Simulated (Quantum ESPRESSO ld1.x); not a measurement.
Results of a calculation; reference values are marked as such.
The neptunium ion Np74+, 19 electrons, occupied as [Ar] 3d1. Code: ld1.x of Quantum ESPRESSO 7.5. Model: Dirac Kohn-Sham, LDA (Slater exchange, Perdew-Zunger correlation), spin-unpolarised, spherical densities, point nucleus; open shells are shared between the two j in proportion to 2j + 1.

Unscreened Slater integrals over Kohn-Sham orbitals (cm^-1). Large and small components are both included. Empty in this configuration: 4p1/2, 4p3/2, 4s1/2.

| integral | value |
|---|---|
| F0(4p3/2,4p3/2) | 715510 |
| F2(4p3/2,4p3/2) | 363520 |
| F0(4p3/2,4p1/2) | 743190 |
| G2(4p3/2,4p1/2) | 355390 |
| F0(4p3/2,4s1/2) | 732890 |
| G1(4p3/2,4s1/2) | 477850 |
| F0(4p3/2,3d5/2) | 901990 |
| F2(4p3/2,3d5/2) | 274060 |
| G1(4p3/2,3d5/2) | 85775 |
| G3(4p3/2,3d5/2) | 88831 |
| F0(4p3/2,3d3/2) | 909340 |
| F2(4p3/2,3d3/2) | 268130 |
| G1(4p3/2,3d3/2) | 85678 |
| G3(4p3/2,3d3/2) | 86713 |
| F0(4p1/2,4p1/2) | 776680 |
| F0(4p1/2,4s1/2) | 763900 |
| G1(4p1/2,4s1/2) | 493600 |
| F0(4p1/2,3d5/2) | 961780 |
| G3(4p1/2,3d5/2) | 100170 |
| F0(4p1/2,3d3/2) | 970210 |
| G1(4p1/2,3d3/2) | 97934 |
| F0(4s1/2,4s1/2) | 752890 |
| F0(4s1/2,3d5/2) | 935130 |
| G2(4s1/2,3d5/2) | 92895 |
| F0(4s1/2,3d3/2) | 942520 |
| G2(4s1/2,3d3/2) | 91471 |
| F0(3d5/2,3d5/2) | 1564000 |
| F2(3d5/2,3d5/2) | 813510 |
| F4(3d5/2,3d5/2) | 527520 |
| F0(3d5/2,3d3/2) | 1592500 |
| F2(3d5/2,3d3/2) | 821420 |
| G2(3d5/2,3d3/2) | 793680 |
| G4(3d5/2,3d3/2) | 514240 |
| F0(3d3/2,3d3/2) | 1623400 |
| F2(3d3/2,3d3/2) | 832190 |

Cost: the calculation behind this took 1 s (wall time) on one thread (processor not recorded).
